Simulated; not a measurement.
All-electron atom: Lr90+ in [Ne] 3s2 3p1.

Calculated with a radial shooting solver on a logarithmic mesh with Libxc functionals: scalar-relativistic Kohn-Sham, r2SCAN, spin-unpolarised, spherical densities, finite nucleus; meta-GGA in the generalised Kohn-Sham scheme; Fermi nuclear charge, rms radius 5.95 fm (estimated from 0.836 A^(1/3) + 0.57 fm).

Energy parts (eV):
part                       energy
total                  -690403.19
kinetic                 924178.59
electron-nucleus      -1651278.73
Hartree                  43166.06
exchange-correlation     -6469.12

Orbitals (lengths in bohr, moments of r in powers of bohr; r(max) is where P^2 peaks):
\begin{tabular}{lrrrrrr}
orbital & occ. & eigenvalue (eV) & <1/r> & <r^4> & <r^2> & r(max) \\ \hline
1s & 2 & -163494.7 & 153.1 & 1.041e-07 & 0.0001866 & 0.006488 \\
2s & 2 & -39320.00 & 36.56 & 0.00001277 & 0.002689 & 0.03994 \\
2p & 6 & -33056.75 & 28.32 & 0.00001300 & 0.002557 & 0.03536 \\
3s & 2 & -15838.41 & 14.22 & 0.0003586 & 0.01557 & 0.1102 \\
3p & 1 & -14042.99 & 11.94 & 0.0004304 & 0.01682 & 0.1140 \\
3d & 0 & -13020.33 & 10.92 & 0.0002964 & 0.01343 & 0.09170 \\
4s & 0 & -8337.393 & 7.390 & 0.004095 & 0.05441 & 0.2213 \\
\end{tabular}

The highest occupied level is 3p at -14043.0 eV. The density falls to 0.001 e/bohr^3 at r = 0.37 bohr. For comparison, the ionisation energy in NIST's Atomic Spectra Database is 15600 eV (theoretical). In exact Kohn-Sham theory the highest level is minus the ionisation energy, but local and semilocal functionals leave it too shallow, through self-interaction and a potential that decays too fast; potentials with the right tail come closer. The electron density at the nucleus is 1.774e+07 e/bohr^3 (large components only). Summed over all electrons, <r^2> = 0.06905 bohr^2, which gives a Langevin (diamagnetic) susceptibility term of -0.0547 x 10^-6 cm^3/mol.

Beside tabulated values, note that spin-unpolarised runs miss the spin-polarisation part of the exchange energy of open shells, and scalar-relativistic runs lack spin-orbit coupling.

Run time: the run behind this needed 0.06 s of wall time on one thread (processor not recorded).
